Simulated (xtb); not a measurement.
xtb input (GFN2-xTB):

```bash
xtb mol.xyz --gfn 2 --ohess tight --chrg 0 --uhf 0
```
mol.xyz:
```
8

Ga     1.58852076     0.01652433    -0.00923501
Ga    -1.61772642     0.01589759    -0.03056625
F      0.03870558     1.22533424     0.01549488
Cl     2.37676492     0.00958819     1.91695879
Cl     2.30889021     0.01064198    -1.90602526
F      0.01196054    -1.23280197     0.02637639
Cl    -2.34467281    -0.01693017     1.93738424
Cl    -2.37552132     0.00656757    -1.90024324
```

Output:

```
-----------------------------------------------------------
     |                   =====================                   |
     |                           x T B                           |
     |                   =====================                   |
     |                         S. Grimme                         |
     |          Mulliken Center for Theoretical Chemistry        |
     |                    University of Bonn                     |
      -----------------------------------------------------------

   xtb is free software: you can redistribute it and/or modify it under
   the terms of the GNU Lesser General Public License as published by
   the Free Software Foundation, either version 3 of the License, or
   (at your option) any later version.

   xtb is distributed in the hope that it will be useful,
   but WITHOUT ANY WARRANTY; without even the implied warranty of
   MERCHANTABILITY or FITNESS FOR A PARTICULAR PURPOSE.  See the
   GNU Lesser General Public License for more details.

   Cite this work as:
   * C. Bannwarth, E. Caldeweyher, S. Ehlert, A. Hansen, P. Pracht,
     J. Seibert, S. Spicher, S. Grimme, WIREs Comput. Mol. Sci., 2020, 11,
     e01493. DOI: 10.1002/wcms.1493

   for GFN2-xTB:
   * C. Bannwarth, S. Ehlert and S. Grimme., J. Chem. Theory Comput., 2019,
     15, 1652-1671. DOI: 10.1021/acs.jctc.8b01176
   for GFN1-xTB:
   * S. Grimme, C. Bannwarth, P. Shushkov, J. Chem. Theory Comput., 2017,
     13, 1989-2009. DOI: 10.1021/acs.jctc.7b00118
   for GFN0-xTB:
   * P. Pracht, E. Caldeweyher, S. Ehlert, S. Grimme, ChemRxiv, 2019, preprint.
     DOI: 10.26434/chemrxiv.8326202.v1
   for GFN-FF:
   * S. Spicher and S. Grimme, Angew. Chem. Int. Ed., 2020, 59, 15665-15673.
     DOI: 10.1002/anie.202004239

   for ALPB and GBSA implicit solvation:
   * S. Ehlert, M. Stahn, S. Spicher, S. Grimme, J. Chem. Theory Comput.,
     2021, 17, 4250-4261. DOI: 10.1021/acs.jctc.1c00471

   for ddCOSMO and CPCM-X implicit solvation:
   * M. Stahn, S. Ehlert, S. Grimme, J. Phys. Chem. A,
     2023, XX, XXXX-XXXX. DOI: 10.1021/acs.jpca.3c04382

   for DFT-D4:
   * E. Caldeweyher, C. Bannwarth and S. Grimme, J. Chem. Phys., 2017,
     147, 034112. DOI: 10.1063/1.4993215
   * E. Caldeweyher, S. Ehlert, A. Hansen, H. Neugebauer, S. Spicher,
     C. Bannwarth and S. Grimme, J. Chem. Phys., 2019, 150, 154122.
     DOI: 10.1063/1.5090222
   * E. Caldeweyher, J.-M. Mewes, S. Ehlert and S. Grimme, Phys. Chem. Chem. Phys.
     2020, 22, 8499-8512. DOI: 10.1039/D0CP00502A

   for sTDA-xTB:
   * S. Grimme and C. Bannwarth, J. Chem. Phys., 2016, 145, 054103.
     DOI: 10.1063/1.4959605

   in the mass-spec context:
   * V. Asgeirsson, C. Bauer and S. Grimme, Chem. Sci., 2017, 8, 4879.
[...]
     1  31 Ga       4  17 Cl                                      2.0639023
     1  31 Ga       5  17 Cl                                      2.0640960 (max)
     2  31 Ga       7  17 Cl                                      2.0637934 (min)
     2  31 Ga       8  17 Cl                                      2.0640237

 * 1 distinct bonds (by element types)

   Z      Z             #   av. dist./Å        max./Å        min./Å
  17 Cl  31 Ga          4     2.0639538     2.0640960     2.0637934

           -------------------------------------------------
          |               Frequency Printout                |
           -------------------------------------------------
 projected vibrational frequencies (cm⁻¹)
eigval :       -0.00    -0.00    -0.00     0.00     0.00     0.00
eigval :       22.74    25.61    67.96    74.20    80.67    92.88
eigval :       93.06    96.17   139.33   146.57   194.59   234.99
eigval :      282.55   295.03   341.08   345.06   437.77   442.60
 reduced masses (amu)
   1: 45.42   2: 43.71   3: 43.46   4: 46.12   5: 48.09   6: 40.31   7: 33.23   8: 35.45
   9: 37.83  10: 58.87  11: 46.24  12: 44.80  13: 44.33  14: 20.72  15: 59.87  16: 26.27
  17: 20.25  18: 31.91  19: 26.57  20: 21.52  21: 39.22  22: 40.43  23: 51.45  24: 51.67
 IR intensities (km·mol⁻¹)
   1:  0.00   2:  0.00   3:  0.00   4:  0.00   5:  0.00   6:  0.00   7:  0.61   8:  0.00
   9:  0.00  10:  0.00  11:  0.00  12: 14.96  13:  8.64  14:  0.02  15:  0.01  16: 49.91
  17:  0.00  18: 63.81  19:297.11  20:  0.03  21: 18.59  22:  0.00  23:  0.02  24: 89.79
 Raman intensities (Ä⁴*amu⁻¹)
   1:  0.00   2:  0.00   3:  0.00   4:  0.00   5:  0.00   6:  0.00   7:  0.00   8:  0.00
   9:  0.00  10:  0.00  11:  0.00  12:  0.00  13:  0.00  14:  0.00  15:  0.00  16:  0.00
  17:  0.00  18:  0.00  19:  0.00  20:  0.00  21:  0.00  22:  0.00  23:  0.00  24:  0.00
 output can be read by thermo (or use thermo option).
 writing <g98.out> molden fake output.
 recommended (thermochemical) frequency scaling factor: 1.0
           -------------------------------------------------
          |             Thermodynamic Functions             |
           -------------------------------------------------

d2h symmetry found (for desy threshold:  0.10E+00) used in thermo

          ...................................................
          :                      SETUP                      :
          :.................................................:
          :  # frequencies                          18      :
          :  # imaginary freq.                       0      :
          :  linear?                             false      :
          :  only rotor calc.                    false      :
          :  symmetry                              d2h      :
          :  rotational number                       4      :
          :  scaling factor                  1.0000000      :
          :  rotor cutoff                   50.0000000 cm⁻¹ :
          :  imag. cutoff                  -20.0000000 cm⁻¹ :
          :.................................................:

    mode    ω/cm⁻¹     T·S(HO)/kcal·mol⁻¹    T·S(FR)/kcal·mol⁻¹   T·S(vib)
   ------------------------------------------------------------------------
       1     22.74    -1.90205 (  4.10%)    -1.28980 ( 95.90%)    -1.31491
       2     25.61    -1.83174 (  6.44%)    -1.25463 ( 93.56%)    -1.29177
       3     67.96    -1.25568 ( 77.34%)    -0.96557 ( 22.66%)    -1.18994
       4     74.20    -1.20416 ( 82.90%)    -0.93956 ( 17.10%)    -1.15893
       5     80.67    -1.15518 ( 87.14%)    -0.91479 ( 12.86%)    -1.12427
       6     92.88    -1.07291 ( 92.25%)    -0.87306 (  7.75%)    -1.05743
       7     93.06    -1.07175 ( 92.31%)    -0.87247 (  7.69%)    -1.05642
       8     96.17    -1.05263 ( 93.19%)    -0.86274 (  6.81%)    -1.03970
       9    139.33    -0.83872 ( 98.37%)    -0.75293 (  1.63%)    -0.83732
      10    146.57    -0.80986 ( 98.66%)    -0.73792 (  1.34%)    -0.80889
      11    194.59    -0.65106 ( 99.57%)    -0.65397 (  0.43%)    -0.65107
Note: The following floating-point exceptions are signalling: IEEE_UNDERFLOW_FLAG IEEE_DENORMAL
normal termination of xtb
      12    234.99    -0.54875 ( 99.80%)    -0.59809 (  0.20%)    -0.54885
      13    282.55    -0.45264 ( 99.90%)    -0.54349 (  0.10%)    -0.45273
      14    295.03    -0.43081 ( 99.92%)    -0.53069 (  0.08%)    -0.43089
   ------------------------------------------------------------------------

   temp. (K)  partition function   enthalpy   heat capacity  entropy
                                   cal/mol     cal/K/mol   cal/K/mol   J/K/mol
 298.15  VIB  0.214E+07             6848.850     29.878     47.528
         ROT  0.655E+06              888.752      2.981     29.596
         INT  0.140E+13             7737.602     32.859     77.124
         TR   0.552E+28             1481.254      4.968     43.159
         TOT                        9218.8563    37.8275   120.2827   503.2629

       T/K    H(0)-H(T)+PV         H(T)/Eh          T*S/Eh         G(T)/Eh
   ------------------------------------------------------------------------
    298.15    0.146912E-01    0.224662E-01    0.571502E-01   -0.346840E-01
   ------------------------------------------------------------------------

         :::::::::::::::::::::::::::::::::::::::::::::::::::::
         ::                  THERMODYNAMIC                  ::
         :::::::::::::::::::::::::::::::::::::::::::::::::::::
         :: total free energy         -30.518718395966 Eh   ::
         ::.................................................::
         :: total energy              -30.484034412725 Eh   ::
         :: zero point energy           0.007775039721 Eh   ::
         :: G(RRHO) w/o ZPVE           -0.042459022962 Eh   ::
         :: G(RRHO) contrib.           -0.034683983241 Eh   ::
         :::::::::::::::::::::::::::::::::::::::::::::::::::::

optimized geometry written to: xtbopt.xyz

           -------------------------------------------------
          | TOTAL ENERGY              -30.484034412725 Eh   |
          | TOTAL ENTHALPY            -30.461568190347 Eh   |
          | TOTAL FREE ENERGY         -30.518718395966 Eh   |
          | GRADIENT NORM               0.000358312618 Eh/α |
          | HOMO-LUMO GAP               4.870707409139 eV   |
           -------------------------------------------------

------------------------------------------------------------------------
------------------------------------------------------------------------
 total:
 SCF:
 ANC optimizer:
 analytical hessian:
```
